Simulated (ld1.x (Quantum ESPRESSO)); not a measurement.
How hard is this Se RRKJ potential?

```
Element                 : Se (Z = 34)
Generator               : ld1.x (Quantum ESPRESSO) 7.5
Type                    : norm-conserving RRKJ (Kleinman–Bylander form)
Functional              : LDA (PZ)
Relativity              : scalar-relativistic
Frozen core             : [Ne] 3s2
Valence charge          : 22
Reference configuration : 3p6 3d10 4s2 4p3.5 (charge +0.5)
Partial waves           : 4s (bound): rc 1.36 bohr; 3p (bound): rc 0.86 bohr; 3d (bound): rc 0.64 bohr
Local potential         : all-electron potential smoothed inside 0.72 bohr (lloc = -1)
Core correction         : a·sin(br)/r model core inside 0.50 bohr
rho0                    : 0.02
```

Occupied shells without a wave of their own: 4p. They enter only through the test configuration that unscreens the potential, and ld1.x also counts them in the model core charge.

The pseudo-atom Hamiltonian at the reference potential is diagonalised in spherical Bessel functions j_l(qr) that vanish at 20 bohr, with q² up to the cutoff. All-electron valence levels (Ry): 4s -1.6246, 3p -11.5920, 4p -0.8051, 3d -4.2918.

**Question.** How do the lowest levels (Ry) of each channel move with the cutoff, and are there ghosts?

**Answer.**

```json
{"cutoff (Ry)": "8", "s #1": "-1.5896", "s #2": "-0.2278", "s #3": "-0.0377", "p #1": "-2.6137", "p #2": "-0.1865", "p #3": "-0.0209", "d #1": "-0.0854", "d #2": "0.0082", "f #1": "0.0386", "f #2": "0.1523", "Σ f·Δε (mRy)": "98160.2"}
{"cutoff (Ry)": "25", "s #1": "-8.3869", "s #2": "-1.6001", "s #3": "-0.1969", "p #1": "-7.2426", "p #2": "-0.4566", "p #3": "-0.0554", "d #1": "-0.2502", "d #2": "-0.0123", "f #1": "0.0386", "f #2": "0.1523", "Σ f·Δε (mRy)": "67772.0"}
{"cutoff (Ry)": "50", "s #1": "-19.9344", "s #2": "-1.6221", "s #3": "-0.1973", "p #1": "-10.4078", "p #2": "-0.6873", "p #3": "-0.0753", "d #1": "-0.6571", "d #2": "-0.0244", "f #1": "0.0386", "f #2": "0.1522", "Σ f·Δε (mRy)": "43860.4"}
{"cutoff (Ry)": "100", "s #1": "-24.0551", "s #2": "-1.6246", "s #3": "-0.1973", "p #1": "-11.5620", "p #2": "-0.8006", "p #3": "-0.0844", "d #1": "-1.5471", "d #2": "-0.0351", "f #1": "0.0386", "f #2": "0.1522", "Σ f·Δε (mRy)": "27634.0"}
{"cutoff (Ry)": "180", "s #1": "-24.5892", "s #2": "-1.6246", "s #3": "-0.1973", "p #1": "-11.5918", "p #2": "-0.8054", "p #3": "-0.0848", "d #1": "-3.1858", "d #2": "-0.0471", "f #1": "0.0386", "f #2": "0.1522", "Σ f·Δε (mRy)": "11050.4"}
{"cutoff (Ry)": "400", "s #1": "-24.6075", "s #2": "-1.6247", "s #3": "-0.1973", "p #1": "-11.5920", "p #2": "-0.8055", "p #3": "-0.0848", "d #1": "-4.2908", "d #2": "-0.0538", "f #1": "0.0386", "f #2": "0.1522", "Σ f·Δε (mRy)": "0.0"}
```

Result: ghost state, extra bound levels that the all-electron valence spectrum of the same l lacks: s at -334.8 eV (a true bound ghost makes a file unfit for plane-wave use); 10 mRy is reached at over 300 Ry and 1 mRy at over 300 Ry.

Note: ghost state, extra bound levels that the all-electron valence spectrum of the same l lacks: s at -334.8 eV. A true bound ghost makes a file unfit for plane-wave use. ld1.x takes every shell without a wave as core, so the model core holds the 4p electrons as well and exchange and correlation see them twice. This cancels in the reference configuration, but the file is broken for other ones, and its errors say nothing about a proper core correction. Its largest configuration-test error is -1564 meV.

Cost: the run behind this needed 1.9 s of wall time on one thread (processor not recorded).
